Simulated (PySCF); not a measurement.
**`[SiH3]N[SiH2]C(Cl)(Cl)Cl`: 4 charge schemes on one density**

Species: CH6Cl3NSi2.
Z-matrix (Å and degrees, GFN2-xTB geometry), rows numbered from 1:
```
Si
N   1  1.7468
Si  2  1.7107  1  127.43
C   3  1.9374  2  104.45  1   174.96
Cl  4  1.7748  3  110.71  2    58.94
Cl  4  1.7715  3  110.86  2   -61.30
Cl  4  1.7698  3  109.81  2   178.65
H   1  1.4608  2  105.13  3  -172.09
H   1  1.4606  2  106.86  3   -51.49
H   1  1.4646  2  109.65  3    67.66
H   2  1.0084  1  115.40  3  -168.26
H   3  1.4579  2  111.61  1    60.93
H   3  1.4626  2  115.53  1   -70.44
```

Density: PBE0/pcSseg-1 (PySCF); schemes: Mulliken, IAO, Hirshfeld and ESP-fitted. The structure is a single GFN2-xTB conformer in the gas phase; no vibrational or solvent corrections.

Question: Tabulate the Mulliken, IAO, Hirshfeld and ESP-fitted charges.

Answer: In e; atoms taken as equivalent share a row and are averaged (×n: the atom named and its like, n in all):

| atom | environment | Mulliken | IAO | Hirshfeld | ESP-fitted |
| --- | --- | --- | --- | --- | --- |
| Si1 | SiH3 silicon | +0.635 | +0.754 | +0.365 | +0.512 |
| N2 | nitrogen bridging silicon atoms | -0.838 | -0.946 | -0.334 | -0.681 |
| Si3 | SiH2 silicon | +0.910 | +0.920 | +0.339 | +0.519 |
| C4 | CCl3 carbon | -0.538 | -0.254 | +0.004 | -0.605 |
| Cl5/Cl6/Cl7 | chlorine of a CCl3 group | +0.014 | -0.031 | -0.034 | +0.088 |
| H8/H9/H10 | Si–H hydrogen | -0.098 | -0.132 | -0.076 | -0.096 |
| H11 | N–H hydrogen | +0.231 | +0.279 | +0.105 | +0.347 |
| H12/H13 | Si–H hydrogen | -0.073 | -0.131 | -0.075 | -0.034 |

Mean size of the charges over all atoms: IAO 0.300 e, Mulliken 0.279 e, ESP-fitted 0.253 e, Hirshfeld 0.125 e. Each set sums to the total charge, 0, to within 0.001 e. The ESP scheme fits charges at the nuclei, held to the total charge, to the electrostatic potential on points at 1.4 to 2.0 times the van der Waals radii. The Mulliken scheme gives each basis function's population to the atom it is centred on and halves the overlap population of two atoms between them.

Some averages cover members that differ in this geometry: H8/H9/H10, IAO -0.146 to -0.117 e.

Lowest charge. All schemes agree: Mulliken N2 (-0.838); IAO N2 (-0.946); Hirshfeld N2 (-0.334); ESP-fitted N2 (-0.681).

Highest charge. The schemes don't all agree: Mulliken Si3 (+0.910); IAO Si3 (+0.920); Hirshfeld Si1 (+0.365); ESP-fitted Si3 (+0.519).

Question: How many electrons does the Hirshfeld scheme count on Cl5?

Answer: Its own charge is -0.033 e, so Z − q = 17.033.

Question: How closely do the schemes follow one another over all atoms?

Answer: Correlation coefficient and root-mean-square difference: Mulliken with IAO 0.98, 0.098 e; IAO with Hirshfeld 0.97, 0.274 e; Mulliken with ESP-fitted 0.96, 0.133 e; IAO with ESP-fitted 0.91, 0.193 e; Mulliken with Hirshfeld 0.90, 0.273 e; Hirshfeld with ESP-fitted 0.82, 0.224 e.

Question: Sum the charges by element, for elements with more than one atom.

Answer: 
```csv
element,atoms,Mulliken,IAO,Hirshfeld,ESP-fitted
Si,2,+1.545,+1.674,+0.704,+1.032
Cl,3,+0.041,-0.094,-0.103,+0.264
H,6,-0.210,-0.380,-0.273,-0.010
```

Run time: the PBE0/pcSseg-1 NMR shielding run behind this (13 atoms in its input) took 52 s of wall time on one thread of Arm Neoverse N1, with a peak memory of 0.98 GiB. The host was shared with other jobs.
